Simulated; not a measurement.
System: AlH2I, charge 0, singlet. AlH2I (SMILES [AlH2][I]).
B3LYP-D3(BJ)/def2-TZVP minimum from the program:
```
Al
H 1 1.5706
H 1 1.5706 2 124.41
I 1 2.4852 2 117.80 3 -180.00
```
Charge 0, spin multiplicity 1.

Total energies in def2-TZVPP, 12 correlated electrons, 14 frozen orbitals. UHF or UKS for unpaired electrons; spin-orbit terms are left out. Correlated methods leave the cores frozen (noble-gas shells, and filled d and f shells in the p block). Past Kr the def2 sets carry scalar-relativistic core potentials. Spin-orbit terms, left out, reach several kcal/mol for Br and I, and more for heavier atoms.

```
method    program  energy (Eh)  minus CCSDT(Q) (mEh)
--------  -------  -----------  --------------------
HF        unnamed   -539.80149                257.79
MP2       unnamed   -540.01914                 40.14
CCSD      unnamed   -540.04942                  9.85
CCSD(T)   unnamed   -540.05808                  1.20
CCSDT(Q)  unnamed   -540.05928                  0.00
```

Rough core times of the program's runs on a shared machine: CCSD(T) under 20 s, CCSDT(Q) 6 min.
